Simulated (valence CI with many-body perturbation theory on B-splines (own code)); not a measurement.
Values are calculated unless marked as measured or tabulated.
## Hyperfine factors and g values of Db⁷¹⁺

Level of theory: configuration interaction combined with many-body perturbation theory (CI+MBPT): six valence electrons over a frozen Dirac-Fock core [Ar] 3d10, radial functions for each j: 9 s, 9 p, 8 d, 6 f, 3 g, 1 h, with the one-electron correlation potential Σ1 (screened to all orders), the two-electron term Σ2, the three-electron term Σ3, Breit, model QED; selected single and double excitations, second order for the rest, scaled by the run's own slope (own B-spline code, finite nucleus).

The last digits are not significant, and no measured levels were compared; by estimate large intervals hold to a few tenths of a per cent, small ones and those within an open d or f shell to about a per cent. Among the levels kept, up to 690 cm⁻¹ of a level comes from second order outside the variational space, and about a tenth of that is noise between levels of different J, which matters for small intervals.

A/g_I is the dipole constant over the nuclear g factor μ/I (μ in nuclear magnetons, uniformly magnetised nucleus), B/Q the quadrupole constant per barn. Both hold the static response of the core; the bare values leave it out. Large factors of s and p1/2 electrons are usually good to 5 to 10 %; those of open d and f shells near neutrality can be off by tens of per cent, and small factors of p3/2, d and f electrons come from cancelling terms and can be off by a factor of two or in sign, in half-filled shells by more. B is blank for J = 1/2, where it vanishes, and for nearly pure S terms. Energies count from the lowest level. Levels with J = 0 are left out.

Levels are named by their leading jj configuration (3d3/2^4 stands for four electrons in 3d with j = 3/2), which in mixed levels can hold well under half, so a name can repeat and another be missing. Letters in brackets count levels of one name in rising energy.

| Level | E (× 10³ cm⁻¹) | g | A/g_I (MHz) | A/g_I bare | B/Q (MHz/b) | B/Q bare |
| --- | --- | --- | --- | --- | --- | --- |
| (4s^2 4p1/2^2 4p3/2^2) J=2 | 0.00 | 1.325 | 228000 | 219000 | 21500 | 21000 |
| (4s^2 4p1/2^2 4p3/2 4d3/2) J=2 | 2180.4 | 1.045 | 175000 | 171000 | -5710 | -5540 |
| (4s^2 4p1/2^2 4p3/2 4d3/2) J=1 | 2233.9 | 1.081 | 170000 | 166000 | -244000 | -239000 |
| (4s^2 4p1/2^2 4p3/2 4d3/2) J=3 | 2236.4 | 1.070 | 174000 | 170000 | 600000 | 587000 |
| (4s^2 4p1/2^2 4p3/2 4d5/2) J=4 | 3185.3 | 1.243 | 112000 | 109000 | 593000 | 580000 |
| (4s^2 4p1/2^2 4p3/2 4d5/2) J=2 | 3250.2 | 1.217 | 62500 | 62300 | -345000 | -337000 |
| (4s^2 4p1/2^2 4p3/2 4d5/2) J=3 | 3379.4 | 1.215 | 97800 | 95600 | -51600 | -50100 |
| (4s^2 4p1/2^2 4p3/2 4d5/2) J=1 | 3433.5 | 1.066 | -97300 | -89300 | 74900 | 73300 |
| (4s^2 4p1/2^2 4d3/2^2) J=2 | 4404.8 | 0.772 | 122000 | 122000 | 1320 | 1280 |
| (4s^2 4p1/2 4p3/2^3) J=1 | 5165.3 | 1.489 | -973000 | -954000 | -263000 | -257000 |
| (4s^2 4p1/2 4p3/2^3) J=2 | 5214.4 | 1.147 | 1420000 | 1380000 | -545000 | -532000 |
| (4s^2 4p1/2^2 4d3/2 4d5/2) J=3 | 5451.0 | 1.067 | 67200 | 67800 | 10500 | 9990 |
| (4s^2 4p1/2^2 4d3/2 4d5/2) J=4 | 5476.3 | 1.035 | 78400 | 78700 | 247000 | 242000 |
| (4s^2 4p1/2^2 4d3/2 4d5/2) J=2 | 5507.7 | 1.137 | 53200 | 53800 | -65200 | -64700 |
| (4s^2 4p1/2^2 4d3/2 4d5/2) J=1 | 5545.8 | 1.498 | -13200 | -12700 | 31300 | 30800 |
| (4s^2 4p1/2^2 4p3/2 4f5/2) J=3 | 5672.0 | 0.982 | 79200 | 78700 | -109000 | -108000 |
| (4s^2 4p1/2^2 4p3/2 4f5/2) J=2 | 5719.6 | 0.919 | 56500 | 58100 | -340000 | -333000 |
| (4s^2 4p1/2^2 4p3/2 4f5/2) J=1 | 5737.7 | 0.483 | -133000 | -121000 | 54900 | 53000 |
| (4s^2 4p1/2^2 4p3/2 4f5/2) J=4 | 5788.7 | 1.066 | 94100 | 93200 | 390000 | 380000 |
| (4s^2 4p1/2^2 4p3/2 4f7/2) J=5 | 6018.0 | 1.192 | 77800 | 76200 | 521000 | 504000 |
| (4s^2 4p1/2^2 4p3/2 4f7/2) J=3 | 6021.1 | 1.144 | 14600 | 16200 | -413000 | -407000 |
| (4s^2 4p1/2^2 4p3/2 4f7/2) J=4 | 6034.7 | 1.150 | 58200 | 57600 | -121000 | -121000 |
| (4s^2 4p1/2^2 4p3/2 4f7/2) J=2 | 6123.2 | 1.044 | -88200 | -81500 | 145000 | 139000 |
| (4s^2 4p1/2^2 4d5/2^2) J=4 | 6607.0 | 1.175 | 45900 | 46400 | 65400 | 64100 |
| (4s^2 4p1/2^2 4d5/2^2) J=2 | 6635.8 | 1.187 | 41300 | 42100 | -40400 | -39700 |
| (4s 4p1/2^2 4p3/2^3) J=2 | 6760.6 | 1.480 | 3200000 | 3120000 | -512000 | -501000 |
| (4s 4p1/2^2 4p3/2^3) J=1 | 6924.0 | 1.173 | -2590000 | -2530000 | -226000 | -221000 |
| (4s^2 4p1/2 4p3/2^2 4d3/2) J=2 [a] | 7284.2 | 1.027 | 724000 | 707000 | -256000 | -250000 |
| (4s^2 4p1/2 4p3/2^2 4d3/2) J=1 [a] | 7287.9 | 1.018 | 565000 | 552000 | -60900 | -59900 |
| (4s^2 4p1/2 4p3/2^2 4d3/2) J=3 [a] | 7335.5 | 1.058 | 668000 | 652000 | 24200 | 24200 |
| (4s^2 4p1/2 4p3/2^2 4d3/2) J=4 | 7377.0 | 1.039 | 786000 | 767000 | 96000 | 95200 |
| (4s^2 4p1/2 4p3/2^2 4d3/2) J=2 [b] | 7460.3 | 0.791 | 1230000 | 1200000 | 310000 | 304000 |
| (4s^2 4p1/2 4p3/2^2 4d3/2) J=3 [b] | 7566.0 | 1.159 | -101000 | -99700 | 51100 | 50400 |
| (4s^2 4p1/2 4p3/2^2 4d3/2) J=2 [c] | 7590.0 | 1.237 | 310000 | 301000 | -25400 | -25500 |
| (4s^2 4p1/2 4p3/2^2 4d3/2) J=1 [b] | 7615.9 | 1.528 | 866000 | 839000 | 47400 | 46400 |

Timing: the run behind this took 11 min (wall time) on one thread of Intel Xeon at 2.3 GHz. The host was shared with other jobs.
